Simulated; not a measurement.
Reaction (substitution at a C–C bond): `C[CH2][GeH2][Cl]` + H–F → `F[CH2][GeH2][Cl]` + CH₄

Computed with an electronic-structure code on PBE0-D4/def2-TZVP structures; ΔE is electronic, products minus reactants. CBS: MP2 limit from def2 TZ/QZ plus the TZ coupled-cluster correction, frozen cores. This one scheme is used for every species. DFT in def2-TZVPP. B3LYP here is the variant with VWN-RPA as its local correlation; programs differ in this. For Ge outer-core shells are correlated without core-valence functions, which leaves a few kJ/mol of doubt a bond. Scalar relativity is left out up to krypton. One conformer a species, not always the lowest.

`C[CH2][GeH2][Cl]`:

Z-matrix (Å, degrees):
```
C
C 1 1.521
H 1 1.093 2 111.6
H 1 1.093 2 111.1 3 -120.0
H 1 1.092 2 111.2 3 120.1
Ge 2 1.949 1 113.2 3 -60.9
H 2 1.095 1 111.3 3 59.6
H 2 1.093 1 111.2 3 178.5
Cl 6 2.168 2 107.3 1 -60.5
H 6 1.538 2 112.6 1 55.5
H 6 1.537 2 113.4 1 -177.4
```

H–F:

```xyz
2

F    -0.256    0.146    0.354
H     0.256   -0.146   -0.354
```

`F[CH2][GeH2][Cl]`:

Z-matrix (Å, degrees):
```
C
Ge 1 1.969
F 1 1.380 2 110.6
H 1 1.095 2 109.9 3 120.0
H 1 1.093 2 110.0 3 -120.3
Cl 2 2.155 1 107.8 3 72.2
H 2 1.536 1 110.4 3 -171.2
H 2 1.532 1 111.7 3 -45.4
```

CH₄:

Z-matrix (Å, degrees):
```
C
H 1 1.090
H 1 1.090 2 109.5
H 1 1.090 2 109.5 3 -120.0
H 1 1.090 2 109.5 3 120.0
```

```tsv
level	ΔE (kJ/mol)	difference from CCSD(T)/CBS
PBE-D4	54.3	-17.0
PBE0-D4	61.2	-10.1
PBE	49.3	-22.0
PBE0	56.8	-14.5
B3LYP	42.9	-28.4
MP2/def2-TZVPP	77.7	6.4
SCS-MP2/def2-TZVPP	67.5	-3.8
CCSD/def2-TZVPP	64.9	-6.4
SCS-MP2/def2-QZVPP	70.3	-1.0
HF/CBS(def2)	44.7	-26.6
CCSD(T)/CBS	71.3	0
```

Largest T1 diagnostic among the species: 0.010.

In def2-TZVPP, CCSD(T) changes the Hartree–Fock value by +21.6 kJ/mol (the triples alone add +1.5 kJ/mol) and MP2 changes it by +32.8 kJ/mol. The D4 term adds +8.0 kJ/mol with B3LYP and +4.4 kJ/mol with PBE0; it sums over pairs of atoms, weighted by their polarisabilities, and B3LYP, whose exchange is more repulsive, gets the larger term. From PBE to PBE0 (25 % exact exchange), in def2-TZVPP and without D4, ΔE moves by +7.5 kJ/mol.

CCSD(T)/CBS has its own doubt, a few kJ/mol and more with outer-core shells, so smaller differences from it don't rank the levels.

Wall-clock times of runs on species here (2 to 11 atoms): PBE-D4/def2-TZVPP single point (4 runs), 0.2 to 2.2 s each on 2 to 4 threads; PBE0-D4/def2-TZVPP single point (4 runs), 0.15 to 2.9 s each on 2 to 4 threads; PBE0-D4/def2-TZVP vibrational analysis (3 runs), 1.2 s to 2.3 min each on 2 to 4 threads; PBE0-D4/def2-TZVP relaxation (4 runs), 0.76 to 19 s each on 2 to 4 threads; MP2/def2-QZVPP single point (2 runs), 17 to 21 s each on 4 threads; CCSD(T)/def2-TZVPP single point (4 runs), 0.25 s to 2.5 min each on 2 to 4 threads. The processor was Arm Neoverse V1 (where recorded). Some hosts were shared, so the times are rough. The program was a development build.
